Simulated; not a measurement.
Values are calculated unless marked as measured or tabulated.
Md48+, 53 electrons, occupied as [Kr] 4d10 4f7.

Code: a radial shooting solver on a logarithmic mesh with Libxc functionals. Model: scalar-relativistic Kohn-Sham, LDA (Slater exchange, VWN5 correlation), spin-polarised, spherical densities, finite nucleus; open shells are filled with parallel spins first (spin-orbit coupling, left out, can overturn this in heavy ions); Fermi nuclear charge, rms radius 5.89 fm (estimated from 0.836 A^(1/3) + 0.57 fm).

Energy parts (eV):
| part | energy |
|---|---|
| total | -928566.23 |
| kinetic | 1148791.88 |
| electron-nucleus | -2281881.18 |
| Hartree | 216914.91 |
| exchange-correlation | -12391.83 |

Orbitals (lengths in bohr, moments of r in powers of bohr; <r^-3> diverges for s and p1/2):
orbital  occ.  eigenvalue (eV)       <r^4>  <r^-3>  <1/r>      <r>
1s down     1        -148248.4   1.173e-07       -  146.6  0.01181
1s up       1        -148248.4   1.173e-07       -  146.6  0.01181
2s up       1        -30481.32  0.00001526       -  34.64  0.04952
2s down     1        -30480.56  0.00001526       -  34.64  0.04952
2p up       3        -24823.79  0.00001545   71440  27.27  0.04750
2p down     3        -24823.04  0.00001544   71450  27.27  0.04750
3s up       1        -9462.512   0.0005280       -  12.68   0.1277
3s down     1        -9450.115   0.0005264       -  12.69   0.1276
3p up       3        -7919.479   0.0006758   18170  10.65   0.1339
3p down     3        -7905.997   0.0006734   18210  10.67   0.1338
3d up       5        -6777.428   0.0005241    1837  9.759   0.1223
3d down     5        -6766.596   0.0005213    1842  9.771   0.1222
4s up       1        -3921.294    0.008903       -  5.787   0.2657
4s down     1        -3904.023    0.008947       -  5.775   0.2661
4p up       3        -3391.126     0.01224    5594  5.014   0.2862
4p down     3        -3375.372     0.01231    5564  5.002   0.2866
4d up       5        -2945.551     0.01351   546.4  4.591   0.2891
4d down     5        -2929.969     0.01363   542.6  4.578   0.2898
4f up       7        -2531.886     0.01074   133.5  4.299   0.2688
4f down     0        -2513.408     0.01090   132.9  4.290   0.2696

The highest occupied level is 4f up at -2531.9 eV. The density falls to 0.001 e/bohr^3 at r = 0.87 bohr. The electron density at the nucleus is 1.486e+07 e/bohr^3 (large components only). The spin density at the nucleus is -279.9 e/bohr^3 (1s -0.2, 2s -83.4, 3s -505.7, 4s 309.4). Summed over all electrons, <r^2> = 2.611 bohr^2, which gives a Langevin (diamagnetic) susceptibility term of -2.07 x 10^-6 cm^3/mol.

Time and hardware: the calculation behind this took 0.21 s (wall time) on one thread (processor not recorded).
